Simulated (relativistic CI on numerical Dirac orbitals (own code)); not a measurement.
Pa³⁺ (5f2) in a crystal field

Calculated by Dirac-Coulomb-Breit CI, separate exchange-only KLI orbitals for each configuration, model QED, valence Slater integrals scaled by 0.85, one configuration in a parametric crystal field (own radial code).

Field parameters in Wybourne normalisation. The field is a parameter set, without covalency.

S is read from ⟨S²⟩ = S(S + 1).

Levels (cm⁻¹, degeneracy): 0 (1), 42 (1), 83 (2), 369 (1), 587 (1), 1420 (2), 1819 (1), 3983 (1), 4118 (2), 4259 (1), 4501 (2), 4783 (1).

Task: Which field gives this pattern?
A. D4h, B20 = 3680, B40 = -3340, B44 = 1360, B60 = -1400, B64 = -1140 cm⁻¹
B. D4h, B20 = 5880, B40 = -990, B44 = -710, B60 = 500, B64 = 1430 cm⁻¹
C. D4h, B20 = -3220, B40 = 5920, B44 = -630, B60 = 1080, B64 = -2120 cm⁻¹

Result: A. D4h, B20 = 3680, B40 = -3340, B44 = 1360, B60 = -1400, B64 = -1140 cm⁻¹, ground level with S = 0.96.
